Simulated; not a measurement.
Reaction (ligand exchange at the Si–C bond): `CC(F)[SiH3]` + `CS[Si]O` → `CS[Si]O[SiH3]` + `CCF`

Calculated with an electronic-structure code (gas phase, PBE0-D4/def2-TZVP geometries, no zero-point term in ΔE). CBS: MP2 limit from def2 TZ/QZ plus the TZ coupled-cluster correction, frozen cores. This one scheme is used for every species. Functionals use def2-TZVPP. B3LYP here is the variant with VWN-RPA as its local correlation; programs differ in this. Each species was taken in one conformer, which may not be the lowest.

`CC(F)[SiH3]`:

Cartesian coordinates in Å:
```
C -0.803 -0.018 1.172
C -0.497 -0.397 -0.256
F -1.509 0.105 -1.087
Si 1.165 0.267 -0.902
H -0.794 1.067 1.304
H -1.786 -0.393 1.466
H -0.057 -0.451 1.845
H -0.520 -1.488 -0.364
H 2.263 -0.321 -0.086
H 1.190 1.746 -0.767
H 1.349 -0.116 -2.324
```

`CS[Si]O`:

Cartesian coordinates in Å:
```
C -0.789 0.082 -1.332
S -0.263 -0.759 0.187
Si 1.010 0.758 1.013
O 1.512 0.029 2.404
H -1.872 0.185 -1.326
H -0.483 -0.512 -2.192
H -0.333 1.072 -1.398
H 1.219 -0.855 2.644
```

`CS[Si]O[SiH3]`:

```xyz
11

C     0.724    2.111    0.128
S    -0.844    2.251   -0.769
Si   -1.682    0.294   -0.979
O    -0.550   -0.644   -0.221
Si   -0.259   -2.223    0.147
H     0.916    1.073    0.392
H     0.663    2.718    1.031
H     1.524    2.486   -0.507
H     1.013   -2.633   -0.498
H    -1.368   -3.082   -0.342
H    -0.137   -2.351    1.619
```

`CCF`:

Cartesian coordinates in Å:
```
C -0.653 -0.085 0.398
C 0.653 0.111 -0.321
F 0.559 -0.367 -1.619
H -0.575 0.293 1.420
H -0.916 -1.143 0.442
H -1.458 0.453 -0.107
H 1.467 -0.431 0.169
H 0.924 1.169 -0.382
```

CCSD(T)/CBS gives -1.21 eV.

Question: Another level gave -1.45 eV. Which?
A. B3LYP/def2-TZVPP
B. HF/def2-TZVPP
C. PBE0-D4/def2-TZVPP
D. PBE-D4/def2-TZVPP

Answer: B. HF/def2-TZVPP -1.45, B3LYP -1.23, PBE0-D4 -1.13, PBE-D4 -1.05 eV.

Largest T1 diagnostic among the species: 0.014.

From PBE to PBE0 (25 % exact exchange), in def2-TZVPP and without D4, ΔE moves by −0.07 eV. In def2-TZVPP, CCSD(T) changes the Hartree–Fock value by +0.22 eV (the triples alone add +0.03 eV) and MP2 changes it by +0.19 eV.

CCSD(T)/CBS has its own doubt, a few kJ/mol and more with outer-core shells, so smaller differences from it don't rank the levels.

Wall times of runs on species here (8 to 11 atoms): PBE-D4/def2-TZVPP single point (4 runs), 1.6 to 3.7 s each on 2 to 4 threads; PBE0-D4/def2-TZVPP single point (4 runs), 1.6 to 4.3 s each on 2 to 4 threads; PBE0-D4/def2-TZVP relaxation (4 runs), 9.5 to 48 s each on 2 to 4 threads; CCSD(T)/def2-TZVPP single point (4 runs), 9.5 s to 7.9 min each on 2 to 4 threads, plus one NVIDIA H100 GPU for one of the runs; PBE0-D4/def2-TZVP vibrational analysis (3 runs), 30 s to 3.2 min each on 2 to 4 threads. They ran on various AMD EPYC, Arm Neoverse and Intel Xeon processors (where recorded). Some hosts and some GPUs were shared, so the times are rough. The program was a development build.
